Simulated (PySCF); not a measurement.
trans-Ru(SiH3)2(CO)4, C4H6O4RuSi2 (singlet state).
Bonds: Ru1–Si2, Ru1–Si6, Ru1–C10, Ru1–C12, Ru1–C14, Ru1–C16, C10–O11, C12–O13, C14–O15, C16–O17. Hydrogens: H3, H4, H5 on Si2; H7, H8, H9 on Si6.

Computed, not measured: PBE0-D3(BJ)/def2-SVP geometry optimisation, gas phase, def2 core potentials past Kr in PySCF.

(1) List the bond lengths and angles at this level.

## Answers

(1) 
| bond | length (Å) |
| --- | --- |
| Ru1–Si2, Ru1–Si6 | 2.487 |
| Ru1–C10 and 3 like bonds | 1.934 |
| Si2–H3 and 5 like bonds | 1.499 |
| C10–O11 and 3 like bonds | 1.138 |

Bonds in one row agree within 0.01 Å and their mean is given. A selection of angles:
| angle | degrees |
| --- | --- |
| Si2–Ru1–Si6 | 179.7 |
| Si2–Ru1–C10 | 89.8 |
| Si2–Ru1–C12 | 90.5 |
| C10–Ru1–C12 | 179.6 |
| C10–Ru1–C14 | 90.0 |
| Ru1–Si2–H3 | 112.4 |
| H3–Si2–H4 | 106.5 |
| H7–Si6–H9 | 106.5 |
| Ru1–C10–O11 | 179.7 |

All 4 C–Ru bonds measure 1.934 to 1.935 Å. Ru1 (ruthenium bonded to 4 C and 2 Si) is octahedral (the three widest angles are 179.7°, 179.6° and 179.6°, the others run from 89.5° to 90.6°). Si2 (silicon bonded to Ru and 3 H) is tetrahedral (angles from 106.5° to 112.4°). All 4 C–O bonds measure 1.138 Å.

Whether it is a minimum is left open (no frequencies).

The PBE0-D3(BJ)/def2-SVP geometry optimisation behind this (17 atoms in its input) needed 4.8 min of wall time on one thread of Arm Neoverse V1, with a peak memory of 1.3 GiB. The host was shared with other jobs, which can slow a run.
